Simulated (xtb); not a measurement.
xtb input:

```bash
xtb mol.xyz --gfn 2 --sp --chrg 1 --uhf 0
```
mol.xyz:
```
19

C      2.53093641    -0.00816400    -0.33256445
C      1.21499620     0.76183567    -0.43448400
C     -0.02174164    -0.08196675    -0.28082596
C     -1.34905542     0.62043894    -0.23932696
C     -2.56557335    -0.29255794    -0.10372690
O      0.09330679    -0.85226717     1.13283405
H      2.55863426    -0.85424390    -1.02128754
H      2.73362989    -0.37647748     0.68008620
H      3.36834647     0.64355481    -0.57579630
H      1.13008680     1.20448387    -1.43170478
H      1.18614276     1.59791863     0.26956501
H     -0.02667647    -0.95348194    -0.93356758
H     -1.33060188     1.39082977     0.53990362
H     -1.40106381     1.17117411    -1.18405568
H     -2.57647006    -0.83220139     0.84406351
H     -3.47933438     0.29702398    -0.15425308
H     -2.59687279    -1.02710345    -0.90942404
H     -0.17770491    -0.28233429     1.87568281
H      1.00805677    -1.15852076     1.28368488
```

Question: Predict the final energy.

Answer: -20.93910 Eh (GFN2-xTB).
